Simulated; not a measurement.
Mn(dadMe)Br2 (C4H8Br2MnN2). Charge 0, multiplicity 4. Geometry PBE-D4/def2-SVP; atoms count from 1.

```xyz
17

Mn   -0.4504    0.5734   -1.1482
N    -1.1364   -0.4584    0.3652
C    -2.4963   -0.9460    0.5020
C    -0.2041   -0.8045    1.2638
C     1.0905   -0.3242    0.9959
N     1.2194    0.3528   -0.1537
C     2.4936    0.9495   -0.5088
H    -3.2029   -0.0911    0.5317
H    -2.6111   -1.5660    1.4162
H    -2.7796   -1.5604   -0.3786
H    -0.4553   -1.4245    2.1409
H     1.9501   -0.4788    1.6697
H     3.2675    0.7303    0.2571
H     2.8231    0.5748   -1.4997
H     2.3941    2.0513   -0.6040
Br   -2.4681    1.6882   -1.5914
Br    0.5659    0.7336   -3.2581
```

The charge 0 quartet is spin-contaminated (final ⟨S²⟩ up to 4.61, 3.75 for a pure state). At PBE0-D4/def2-TZVP a sextet of charge 0 lies 0.57 eV below the quartet, each at its own geometry.

(1) Estimate the Mulliken populations from the PBE0/def2-TZVP orbitals of the program.

(2) Where does the spin sit?

(3) And the Mayer bond orders between heavy atoms (over 0.3)?

Results:

(1) 
```csv
atom,charge (e),spin (α − β),d electrons
Mn1,0.53,4.00,5.29
N2,-0.13,-0.33,–
C3,-0.27,0.02,–
C4,-0.05,-0.16,–
C5,-0.05,-0.16,–
N6,-0.13,-0.33,–
C7,-0.27,0.02,–
H8,0.17,-0.01,–
H9,0.12,0.00,–
H10,0.15,-0.01,–
H11,0.13,0.01,–
H12,0.13,0.01,–
H13,0.12,0.00,–
H14,0.17,-0.01,–
H15,0.15,-0.01,–
Br16,-0.38,-0.01,–
Br17,-0.38,-0.01,–
```
Mulliken values depend strongly on the basis.

(2) Summed by element: Mn 4.00, N -0.65, C -0.30, H -0.03, Br -0.02, of 3 unpaired in all. Largest on single atoms: Mn1 4.00, N6 -0.33, N2 -0.33.

(3) Mn1–N2 0.75 (1.96 Å); Mn1–N6 0.75 (1.96 Å); Mn1–Br16 0.96 (2.35 Å); Mn1–Br17 0.96 (2.35 Å); N2–C3 0.93 (1.45 Å); N2–C4 1.41 (1.34 Å); C4–C5 1.43 (1.41 Å); C5–N6 1.41 (1.34 Å); N6–C7 0.93 (1.45 Å).
